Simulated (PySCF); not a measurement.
**A basis-limit estimate, worked out**

An elementary step of CH3BClF, singlet (CH₃BClF ([CH3][B]([F])[Cl]) → CH₂BCl ([CH2][B][Cl]) + HF; bonds formed: F2–H4; bonds broken: B1–F2, C3–H4). “Start” is the structure reached by relaxing down from the saddle towards the reactants; PBE0-D4/def2-TZVP structures. The saddle:

```xyz
7
angstrom
B 0.3571 0.2522 0.5385
F 0.4380 -1.4697 0.6102
C -0.5680 0.4011 -0.5282
H 0.2067 -1.1438 -0.3395
Cl 1.5732 0.9280 1.5334
H -0.6032 1.3066 -1.1223
H -1.4038 -0.2744 -0.6920
```

PySCF 2.14 with density fitting (its default auxiliary sets; JK sets also for MP2 and CCSD(T)); basis: def2-TZVPP and def2-QZVPP; cores frozen in the correlated methods.

Energies in eV:

| quantity | saddle | start |
| --- | --- | --- |
| Hartree–Fock, triple zeta (X = 3) | -16959.93310 | -16964.62587 |
| Hartree–Fock, quadruple zeta (X = 4) | -16960.47501 | -16965.17107 |
| MP2 correlation, X = 3 | -20.00021 | -19.29345 |
| MP2 correlation, X = 4 | -21.70710 | -20.98666 |
| CCSD(T) correlation, X = 3 | -21.65771 | -20.98857 |

Problem. Work out the barrier at the basis limit: extrapolate Hartree–Fock as E(X) = E∞ + A exp(−7.88 √X) and the MP2 correlation as E(X) = E∞ + B X^−2.97 (the exponents that Neese and Valeev fitted for def2-TZVPP and QZVPP), then add CCSD(T) − MP2 in triple zeta.

Solution. Each step is linear, so take the differences first (saddle − start): Hartree–Fock 4.69277 (X = 3) and 4.69606 (X = 4); MP2 correlation -0.70676 and -0.72044; CCSD(T) correlation -0.66914.
Two points give E∞ = E(4) + w [E(4) − E(3)], with w = 1/(exp(7.88 (2 − √3)) − 1) = 0.1377 for Hartree–Fock and w = 1/((4/3)^2.97 − 1) = 0.7407 for the correlation.
Hartree–Fock: 4.69606 + 0.1377 × 0.00329 = 4.6965 eV.
MP2 correlation: -0.72044 + 0.7407 × (-0.01368) = -0.7306 eV.
CCSD(T) − MP2: -0.66914 − (-0.70676) = 0.0376 eV.
Sum: 4.6965 + (-0.7306) + 0.0376 = 4.0035 eV, or 92.32 kcal/mol. Plain CCSD(T) in triple zeta gives 4.0236 eV, so the larger basis shifts the result by -0.0201 eV.

No T1 diagnostic of these runs exceeds 0.013.

Labels in which every atom is bracketed show which atoms are joined, not bond orders.

For scale, one of the runs: CCSD(T)/def2-TZVPP, 177 basis functions, launched by `OMP_NUM_THREADS=4 python run.py`. Time: 3.6 min of wall clock on 4 CPU threads of an Arm Neoverse V2; the host was shared. Peak host memory: 1.8 GiB.
